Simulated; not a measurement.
Species: N₂O, net charge -1, doublet state. 
Geometry from a B3LYP-D3(BJ)/def2-TZVP optimisation:
```xyz
3

N     -0.0270     0.1527    -1.1784
N      0.0610    -0.3325    -0.0951
O     -0.0297     0.1572     1.1143
```
Charge -1, spin multiplicity 2.

Parts of the frozen-core correlation energy in cc-pVDZ (hartree). Frozen orbitals: 3; correlated occupied orbitals by spin: 9 and 8; virtual: 30 and 31.

 The program attaches cautions to coupled-cluster runs of this state: large orbital response.

```json
[
 {"term": "reference (HF)", "value": "-183.65585"},
 {"term": "MP2 opposite-spin", "value": "-0.34717"},
 {"term": "MP2 same-spin", "value": "-0.13681"},
 {"term": "CCSD correlation", "value": "-0.50105"},
 {"term": "(T)", "value": "-0.01919"},
 {"term": "CCSDT minus CCSD(T)", "value": "-0.00122"},
 {"term": "T1 diagnostic", "value": "0.043"},
 {"term": "largest doubles amplitude", "value": "0.089"},
 {"term": "<S^2> of the reference", "value": "0.847"}
]
```
